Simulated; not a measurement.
All-electron atom: the uranium ion U46+ in [Kr] 4d10 (the NIST ground configuration).

Method: scalar-relativistic Kohn-Sham, PBE, spin-unpolarised, spherical densities, point nucleus; computed with a radial shooting solver on a logarithmic mesh with Libxc functionals.

Energy parts (hartree):
total: -26606.6046
kinetic: 31571.9642
electron-nucleus: -63728.8784
Hartree: 5934.8347
exchange-correlation: -384.5251

Orbitals (lengths in bohr, moments of r in powers of bohr; <r^-3> diverges for s and p1/2):
| orbital | occ. | eigenvalue (hartree) | <r^-3> |
|---|---|---|---|
| 1s | 2 | -4344.544 | - |
| 2s | 2 | -875.4618 | - |
| 2p | 6 | -739.9465 | 47530 |
| 3s | 2 | -278.2008 | - |
| 3p | 6 | -240.4304 | 11730 |
| 3d | 10 | -208.2807 | 1301 |
| 4s | 2 | -120.5088 | - |
| 4p | 6 | -107.0826 | 3700 |
| 4d | 10 | -94.43788 | 399.7 |
| 5s | 0 | -66.34658 | - |
| 5p | 0 | -60.54254 | 1516 |

The highest occupied level is 4d at -2569.8 eV. For comparison, the ionisation energy in NIST's Atomic Spectra Database is 2578 eV (theoretical). In exact Kohn-Sham theory the highest level is minus the ionisation energy; the functional's error, spin-orbit coupling or QED terms that a run lacks, the filling of open shells and the uncertainty of a tabulated value can all part the two.

Beside tabulated values, note that scalar-relativistic runs lack spin-orbit coupling.

The calculation behind this took 0.13 s of wall time on one thread (processor not recorded).
